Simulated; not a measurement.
## C2H6OZn: structure from calculated spectroscopic constants

These gas-phase data were calculated for one isomer of C2H6OZn at BLYP-D3(BJ)/def2-SVP (harmonic, unscaled wavenumbers; equilibrium rotational constants with average atomic masses):

| Item | Value |
| --- | --- |
| rotational constants | 12.5, 2.57, 2.215 GHz |
| all wavenumbers above 1500 cm⁻¹ | 3023, 2997, 2923, 2903, 2853, 1875 |
| dipole moment | 1.23 D (PBE0/def2-TZVPD) |

Candidates:

(1) `CC[O][ZnH]`, a singlet
(2) `C[CH2][Zn][OH]`, a singlet

**Question.** Which structure fits?

**Answer.** Candidate (1). No mode falls between 3300 and 4000 cm⁻¹, where the O–H stretch of (2) would stand.

The same quantities for all candidates:

```tsv
	rotational constants (GHz)	wavenumbers above 1500 cm⁻¹	dipole (D)	E above the lowest, BLYP-D3(BJ)/def2-SVP (kcal/mol)
(1)	12.5, 2.57, 2.215	3023, 2997, 2923, 2903, 2853, 1875	1.23	7.0
(2)	23.83, 2.248, 2.123	3672, 3018, 2995, 2988, 2949, 2932	2.05	0.0
```

Each candidate is one conformer. Programs: an electronic-structure code.

Time and hardware: 6 timed runs behind this (inputs of 10 atoms) needed 8.1 to 62 s of wall time each (median 32 s), on 2 threads of Arm Neoverse V2. The hosts were shared with other jobs. The program was a development build.
